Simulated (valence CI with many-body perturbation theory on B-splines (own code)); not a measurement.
**At⁷¹⁺: electric-dipole lines**

Method: valence CI with perturbative core correlation (CI+MBPT): four valence electrons over a frozen Dirac-Fock core [Ne], radial functions for each j: 11 s, 11 p, 9 d, 7 f, 5 g, 2 h, 1 i, with the one-electron correlation potential Σ1 (screened to all orders), the two-electron term Σ2, the three-electron term Σ3, Breit, model QED; selected single and double excitations, second order for the rest (own B-spline code, finite nucleus).

The last digits are not significant, and no measured levels were compared; by estimate large intervals hold to a few tenths of a per cent, small ones and those within an open d or f shell to about a per cent.

Lines 101 to 150 of 271 in falling wavelength, among levels below 158.74 Ry, chosen from the strongest by gf and those to the six lowest levels. Wavelengths and rates use the calculated energies. Electric multipoles are in the length gauge, E1 and E2 with the static RPA response of the core. Weak lines are less certain than strong ones. Lines between different terms over intervals too small for the method are left out, as are lines whose strength nearly cancels. The highest levels of a list are the least certain.

Levels are named by their leading jj configuration (3d3/2^4 stands for four electrons in 3d with j = 3/2), which in mixed levels can hold well under half, so a name can repeat and another be missing. Letters in brackets count levels of one name in rising energy.

```tsv
λ vac (Å)	Upper	Lower	A (s⁻¹)	S (a.u.)
28.05	(3s 3p1/2 3p3/2 3d5/2) J=2 [b]	(3s 3p1/2 3p3/2^2) J=3	1.56e+11	8.48e-03
28.01	(3s 3p1/2 3p3/2 3d5/2) J=2 [c]	(3s 3p1/2 3p3/2^2) J=1 [a]	5.99e+11	3.25e-02
27.96	(3s 3p1/2 3p3/2 3d5/2) J=3 [a]	(3s 3p1/2 3p3/2^2) J=2 [a]	6.99e+11	5.28e-02
27.91	(3s 3p1/2 3p3/2 3d5/2) J=3 [d]	(3s 3p1/2 3p3/2^2) J=2 [b]	7.31e+11	5.49e-02
27.90	(3s^2 3d3/2 3d5/2) J=1	(3s^2 3p3/2 3d3/2) J=0	3.27e+11	1.05e-02
27.89	(3s 3p1/2 3p3/2 3d5/2) J=2 [c]	(3s 3p1/2 3p3/2^2) J=2 [b]	2.33e+11	1.25e-02
27.87	(3s 3p1/2 3p3/2 3d5/2) J=1 [b]	(3s 3p1/2 3p3/2^2) J=0	3.66e+11	1.17e-02
27.84	(3s^2 3d3/2 3d5/2) J=1	(3s^2 3p3/2 3d3/2) J=1	3.05e+11	9.74e-03
27.72	(3s^2 3p3/2^2) J=2	(3s^2 3p1/2 3d3/2) J=2	4.41e+08	2.32e-05
27.67	(3s^2 3d3/2 3d5/2) J=4	(3s^2 3p3/2 3d3/2) J=3	6.51e+11	6.13e-02
27.53	(3s^2 3p3/2 3d5/2) J=3	(3s^2 3p3/2^2) J=2	1.15e+12	8.26e-02
27.31	(3s 3p1/2 3p3/2 3d5/2) J=4 [c]	(3s 3p1/2 3p3/2^2) J=3	4.52e+11	4.10e-02
27.18	(3s 3p1/2 3p3/2 3d5/2) J=3 [b]	(3s 3p1/2 3p3/2^2) J=2 [a]	1.43e+11	9.95e-03
27.12	(3s 3p1/2^2 3d5/2) J=2	(3s 3p1/2^2 3p3/2) J=2	9.07e+10	4.46e-03
27.09	(3s 3p1/2 3p3/2 3d5/2) J=1 [a]	(3s 3p1/2 3p3/2^2) J=2 [a]	9.01e+10	2.65e-03
26.76	(3s^2 3p3/2 3d5/2) J=1	(3s^2 3p3/2^2) J=2	1.02e+11	2.89e-03
26.61	(3s^2 3p3/2^2) J=2	(3s 3p1/2^2 3p3/2) J=1	5.68e+09	2.64e-04
26.22	(3s 3p1/2 3p3/2 3d5/2) J=3 [d]	(3s 3p1/2 3p3/2^2) J=3	6.78e+10	4.22e-03
26.18	(3s 3p1/2 3p3/2 3d5/2) J=3 [c]	(3s 3p1/2 3p3/2^2) J=2 [a]	1.78e+11	1.10e-02
25.30	(3s^2 3p3/2^2) J=0	(3s 3p1/2^2 3p3/2) J=1	3.66e+09	2.93e-05
24.97	(3s^2 3p3/2^2) J=2	(3s 3p1/2^2 3p3/2) J=2	1.15e+09	4.43e-05
14.18	(3s 3p1/2 3p3/2 3d3/2) J=2 [a]	(3s^2 3p1/2 3d3/2) J=2	8.63e+10	6.07e-04
14.10	(3s 3p1/2 3p3/2^2) J=2 [a]	(3s^2 3p1/2 3p3/2) J=2	3.94e+10	2.72e-04
14.06	(3s 3p1/2 3p3/2 3d5/2) J=2 [a]	(3s^2 3p1/2 3d5/2) J=2	8.18e+11	5.61e-03
14.02	(3s 3p1/2 3p3/2 3d3/2) J=1 [a]	(3s^2 3p1/2 3d3/2) J=2	7.27e+10	2.97e-04
13.93	(3s 3p1/2 3p3/2^2) J=2 [a]	(3s^2 3p1/2 3p3/2) J=1	1.66e+12	1.11e-02
13.91	(3s 3p1/2 3p3/2 3d3/2) J=3 [a]	(3s^2 3p1/2 3d3/2) J=2	7.14e+10	6.64e-04
13.91	(3s 3p1/2 3p3/2 3d3/2) J=2 [c]	(3s^2 3p1/2 3d3/2) J=1	2.70e+11	1.79e-03
13.88	(3s 3p1/2 3p3/2 3d3/2) J=2 [a]	(3s 3p1/2^2 3p3/2) J=1	4.52e+11	2.98e-03
13.78	(3s 3p1/2 3p3/2 3d3/2) J=0 [a]	(3s 3p1/2^2 3p3/2) J=1	1.37e+11	1.76e-04
13.74	(3p1/2^2 3p3/2^2) J=2	(3s^2 3p1/2 3d3/2) J=2	1.65e+11	1.05e-03
13.73	(3s 3p1/2 3p3/2^2) J=3	(3s^2 3p1/2 3p3/2) J=2	1.19e+12	1.06e-02
13.73	(3s 3p1/2 3p3/2 3d3/2) J=1 [a]	(3s 3p1/2^2 3p3/2) J=1	2.18e+07	8.37e-08
13.72	(3s 3p1/2 3p3/2 3d5/2) J=3 [b]	(3s^2 3p1/2 3d5/2) J=3	8.59e+11	7.67e-03
13.65	(3s 3p1/2 3p3/2 3d5/2) J=4 [b]	(3s^2 3p1/2 3d5/2) J=3	4.50e+11	5.08e-03
13.60	(3p1/2^2 3p3/2 3d3/2) J=2	(3s 3p1/2^2 3d3/2) J=2	4.75e+11	2.95e-03
13.59	(3s 3p1/2 3p3/2 3d5/2) J=2 [b]	(3s^2 3p1/2 3d5/2) J=3	1.03e+12	6.35e-03
13.46	(3s 3p1/2 3p3/2 3d5/2) J=3 [c]	(3s^2 3p1/2 3d5/2) J=3	2.53e+11	2.13e-03
13.46	(3p1/2^2 3p3/2^2) J=2	(3s 3p1/2^2 3p3/2) J=1	2.24e+12	1.35e-02
13.43	(3s 3p1/2 3p3/2 3d5/2) J=3 [c]	(3s^2 3p1/2 3d5/2) J=2	5.15e+12	4.31e-02
13.43	(3s 3p1/2 3p3/2 3d3/2) J=2 [d]	(3s^2 3p1/2 3d3/2) J=1	5.30e+12	3.16e-02
13.42	(3s 3p1/2 3p3/2 3d3/2) J=2 [a]	(3s 3p1/2^2 3p3/2) J=2	8.14e+10	4.85e-04
13.41	(3s 3p1/2 3p3/2 3d5/2) J=4 [c]	(3s^2 3p1/2 3d5/2) J=3	3.27e+12	3.50e-02
13.40	(3s 3p1/2 3p3/2 3d3/2) J=1 [d]	(3s^2 3p1/2 3d3/2) J=1	1.99e+12	7.09e-03
13.40	(3s 3p1/2 3p3/2^2) J=0	(3s^2 3p1/2 3p3/2) J=1	2.08e+12	2.46e-03
13.36	(3s 3p1/2 3p3/2 3d3/2) J=2 [b]	(3s^2 3p1/2 3d3/2) J=2	2.82e+12	1.66e-02
13.34	(3s 3p1/2 3p3/2 3d3/2) J=0 [b]	(3s^2 3p1/2 3d3/2) J=1	3.80e+12	4.46e-03
13.34	(3s 3p1/2 3p3/2 3d5/2) J=1 [b]	(3s^2 3p1/2 3d5/2) J=2	1.82e+12	6.39e-03
13.31	(3s 3p1/2 3p3/2^2) J=2 [b]	(3s^2 3p1/2 3p3/2) J=2	3.96e+12	2.31e-02
13.28	(3s 3p1/2 3p3/2^2) J=1 [a]	(3s^2 3p1/2 3p3/2) J=2	1.99e+10	6.91e-05
```

Run time: the calculation behind this needed 3.5 min of wall time on one thread of Arm Neoverse V1. The host was shared with other jobs.
